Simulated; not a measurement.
The cluster SiC₃. Charge 0, multiplicity 1. Geometry PBE-D4/def2-TZVP, basis def2-TZVP.

```xyz
4

Si   -0.364   -0.189   -1.529
C     0.743    0.095   -0.069
C    -0.690   -0.067    0.292
C     0.311    0.161    1.306
```

```tsv
run	HOMO (eV)	LUMO (eV)
A	-6.33	-4.34
B	-5.87	-4.68
C	-5.59	-4.80
D	-6.86	-3.91
E	-7.04	-3.85
F	-6.61	-4.06
```

B3LYP takes the VWN-RPA correlation. The structure comes from a short search, and lower isomers may exist.

The runs used B3LYP, PBE, PBE0, r2SCAN, r2SCAN0, r2SCANh. Estimate which is which.

A r2SCANh (10 % exact exchange); B r2SCAN (0 % exact exchange); C PBE (0 % exact exchange); D PBE0 (25 % exact exchange); E r2SCAN0 (25 % exact exchange); F B3LYP (20 % exact exchange). Exact exchange lowers occupied and raises empty levels; among semilocal functionals meta-GGAs tend to open the gap a little, and such runs are hard to tell apart. The gap grows from 0.79 eV (PBE) to 3.19 eV (r2SCAN0).

Timing: 6 timed runs behind this (inputs of 4 atoms) needed 0.65 to 1.3 s of wall time each (median 0.92 s), on 4 threads of Arm Neoverse V2. Of these: PBE-D4/def2-TZVP single point, 0.65 s. The hosts were shared with other jobs. The program was a development build.
